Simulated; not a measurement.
C₁₀H₂₆GaN⁺, that is Ga(NH2tBu)Et3 with one electron fewer, relaxed as a doublet with UKS PBE-D4/def2-SVP, starting from the PBE-D4/def2-SVP geometry of the neutral singlet. Force threshold 0.03 eV/Å.

Start:

Cartesian coordinates in Å:
```
Ga 0.218 0.535 0.752
N -0.117 -1.273 -0.451
C -0.992 -1.415 -1.659
C -0.886 -2.852 -2.197
C -2.436 -1.109 -1.239
C -0.514 -0.413 -2.717
H 0.847 -1.545 -0.700
H -0.408 -1.962 0.259
H 0.157 -3.094 -2.491
H -1.525 -2.988 -3.093
H -1.212 -3.592 -1.437
H -2.779 -1.802 -0.444
H -2.529 -0.076 -0.854
H -3.117 -1.224 -2.105
H -0.598 0.627 -2.348
H 0.547 -0.591 -2.989
H -1.121 -0.511 -3.638
C 1.118 1.826 -0.513
C 1.928 2.883 0.254
H 0.363 2.327 -1.158
H 1.788 1.271 -1.208
H 2.445 3.608 -0.414
H 1.285 3.480 0.935
H 2.711 2.419 0.890
C 1.501 -0.381 2.024
C 2.789 -0.912 1.381
H 0.979 -1.194 2.580
H 1.761 0.370 2.804
H 3.504 -1.354 2.111
H 2.594 -1.715 0.631
H 3.338 -0.112 0.838
C -1.589 0.992 1.523
C -1.458 1.871 2.777
H -2.138 0.057 1.775
H -2.211 1.513 0.762
H -2.440 2.135 3.230
H -0.864 1.369 3.570
H -0.942 2.830 2.557
```

```
step  energy (eV)  largest force component (eV/Å)  SCF passes
   1  -64616.0230                           1.649          52
   2  -64616.4425                           0.955          27
   3  -64616.5308                           0.448          26
   4  -64616.5840                           0.231          26
   5  -64616.5936                           0.079          24
   6  -64616.5970                           0.050          22
   7  -64616.5986                           0.033          22
   8  -64616.5997                           0.022          22
   9  -64616.6004                           0.026          22
  10  -64616.6013                           0.031          20
  11  -64616.6023                           0.070          20
  12  -64616.6035                           0.078          22
  13  -64616.6051                           0.121          25
  14  -64616.6073                           0.089          22
  15  -64616.6112                           0.059          20
  16  -64616.6145                           0.101          24
  17  -64616.6169                           0.073          21
  18  -64616.6201                           0.043          21
  19  -64616.6217                           0.065          21
  20  -64616.6228                           0.051          20
  21  -64616.6235                           0.020          21
  22  -64616.6238                           0.012          20
```

Force components are those of the run's own axes.

End:

Cartesian coordinates in Å:
```
Ga 0.4665 0.3886 0.5926
N -0.1108 -1.3619 -0.4517
C -0.8967 -1.3865 -1.7539
C -1.2829 -2.8439 -2.0472
C -2.1472 -0.5207 -1.5664
C 0.0084 -0.8342 -2.8603
H 0.7623 -1.8975 -0.5965
H -0.6289 -1.9252 0.2438
H -0.3867 -3.4894 -2.1528
H -1.8509 -2.9086 -2.9956
H -1.9268 -3.2637 -1.2463
H -2.7744 -0.8839 -0.7259
H -1.8846 0.5404 -1.3842
H -2.7714 -0.5548 -2.4797
H 0.3092 0.2130 -2.6665
H 0.9244 -1.4493 -2.9794
H -0.5279 -0.8547 -3.8283
C 0.7599 1.9569 -0.5958
C 1.0883 3.2384 0.1757
H -0.1109 2.0979 -1.2685
H 1.6117 1.6545 -1.2477
H 1.3557 4.0643 -0.5166
H 0.2268 3.5984 0.7757
H 1.9468 3.1103 0.8669
C 1.5859 -0.4276 2.0479
C 2.8403 -1.0816 1.4602
H 0.9793 -1.1435 2.6402
H 1.8452 0.4134 2.7249
H 3.5053 -1.4534 2.2708
H 2.6146 -1.9643 0.8239
H 3.4476 -0.3782 0.8534
C -1.3787 0.8868 1.7942
C -1.0328 1.6308 3.0364
H -1.7518 -0.1486 1.9159
H -1.8782 1.4528 0.9853
H -1.9811 1.9116 3.5608
H -0.4480 1.0270 3.7573
H -0.5075 2.5866 2.8372
```

By distances, no bond broke or formed. The bond that changes most is Ga1–C32, from 2.02 to 2.26 Å (atoms count from 1).

The force fell under the threshold at step 8, but the optimiser went on and released 0.024 eV more. No frequencies were taken in this run, so the end may be a saddle point.

It took 4.6 min on 4 threads of Arm Neoverse V1 on a shared host.
